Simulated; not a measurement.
Fractional charge and spin in the 6s shell of einsteinium: the spin-up occupation runs from 0 to 1 and the spin-down occupation from 0 to 1; the fullest corner is Es3+, [Xe] 4f14 5d10 5f(up 5, down 5) 6p6 6s(up 1, down 1). Calculated with a radial shooting solver on a logarithmic mesh with Libxc functionals: scalar-relativistic Kohn-Sham, BLYP, spin-polarised, spherical densities, point nucleus. Energy (eV) minus the two flat planes that join the four corners (they meet along the diagonal where the two added fractions sum to one electron); zero is where a piecewise linear energy would lie.

down \ up       0    0.25     0.5    0.75       1
0           0.000  -1.451  -1.929  -1.443   0.000
0.25       -1.451  -1.878  -1.341   0.150  -1.389
0.5        -1.929  -1.341   0.201  -1.289  -1.844
0.75       -1.443   0.150  -1.289  -1.795  -1.378
1           0.000  -1.389  -1.844  -1.378   0.000

Corners above the fullest one (they belong to Es4+ and the next ion): (up 1, down 0) 94.215 eV, (up 0, down 1) 94.215 eV, (up 0, down 0) 204.33 eV. With half an added electron in each spin the energy lies 0.201 eV from the planes, and with half an added electron in spin up alone -1.929 eV. The planes are only a guide here: the flat-plane condition holds for ground states with one frontier orbital, while this shell lies below other occupied shells, so the corners above the fullest one are inner-hole states and not the ground states of those ions.

Timing: 15 timed runs behind this needed 0.35 to 0.38 s of wall time each (median 0.37 s), on one thread of Intel Xeon Platinum 8375C. The hosts were shared, so the times are rough.
